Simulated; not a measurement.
Values are calculated unless marked as measured or tabulated.
Isoelectronic series with 83 electrons, all held in the configuration [Hg] 6p3, which need not be the ground one along the series. Level of theory: Dirac Kohn-Sham, PBE, spin-unpolarised, spherical densities, finite nucleus; open shells are shared between the two j in proportion to 2j + 1; Fermi nuclear charge, rms radius of each element as measured or else 0.836 A^(1/3) + 0.57 fm (a radial shooting solver on a logarithmic mesh with Libxc functionals). Total energies (hartree) and orbital eigenvalues (eV) (* marks an orbital that is empty in some or all of the ions):

ion,E (hartree),5f5/2*,6d5/2*,6d3/2*,6p3/2,6p1/2
Fr4+,-24314.6822,-27.2371,-27.7584,-28.4292,-45.7253,-51.7079
Am12+,-30458.7713,-191.1102,-143.2771,-146.3283,-182.7583,-202.0674
Lr20+,-37587.9061,-441.2372,-317.2258,-324.3297,-378.7387,-421.4857
Rg28+,-45871.5491,-767.7980,-544.3764,-557.7523,-630.0281,-711.9178

5f5/2 drops below 6d5/2 between Fr4+ and Am12+. 5f5/2 drops below 6d3/2 between Fr4+ and Am12+. 5f5/2 drops below 6p3/2 between Fr4+ and Am12+. 5f5/2 drops below 6p1/2 between Am12+ and Lr20+.

Run times: 4 timed runs behind this took 0.14 to 0.15 s of wall time each, on one thread (processor not recorded).
